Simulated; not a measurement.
`C=CCOC(F)(F)F` and `FCOC(F)(F)F` differ in one atom or group.

PBE0-D4/def2-TZVP geometries, multiplicity 1. Each molecule was computed in one conformer, which needn't be the lowest.

| property | `C=CCOC(F)(F)F` |
| --- | --- |
| HOMO energy (PBE/def2-TZVPP) / eV | -7.00 |
| size of the dipole moment (ωB97M-V/def2-TZVPP) / D | 2.56 |
| size of the dipole moment (PBE/def2-TZVPP) / D | 2.41 |
| HOMO–LUMO gap (PBE/def2-TZVPP) / eV | 5.60 |
| LUMO energy (PBE/def2-TZVPP) / eV | -1.40 |
| size of the dipole moment (B3LYP/def2-TZVPP) / D | 2.56 |

**Question.** What does the change do to each property? (Best estimate.)

**Answer.** Computed: 
```tsv
property	`FCOC(F)(F)F`	shift
HOMO energy (PBE/def2-TZVPP) / eV	-8.50	-1.50
size of the dipole moment (ωB97M-V/def2-TZVPP) / D	2.03	-0.53
size of the dipole moment (PBE/def2-TZVPP) / D	1.88	-0.53
HOMO–LUMO gap (PBE/def2-TZVPP) / eV	9.20	3.60
LUMO energy (PBE/def2-TZVPP) / eV	0.70	2.10
size of the dipole moment (B3LYP/def2-TZVPP) / D	2.04	-0.52
```

With PBE0 the HOMO falls by 2.18 eV and the LUMO rises by 1.93 eV, so the gap widens by about 4.11 eV. PBE moves the HOMO by -1.50 eV and ωB97M-V by -2.35 eV. Dipoles are sizes alone; their direction can turn.

B3LYP here is the variant with VWN-RPA as its local correlation; programs differ in this.

Positive LUMOs are unbound, so they and the gaps depend on the basis.

Wall-clock times of runs on species here (9 to 13 atoms): PBE0-D4/def2-TZVPP single point (2 runs), 2.6 to 3.7 s each on 2 to 4 threads, plus one NVIDIA H100 GPU for one of the runs; PBE0-D4/def2-TZVP vibrational analysis, 2.3 min on 4 threads. They ran on AMD EPYC 7R13 or Arm Neoverse V1. The hosts and some GPUs were shared, so the times are rough. The program was a development build.
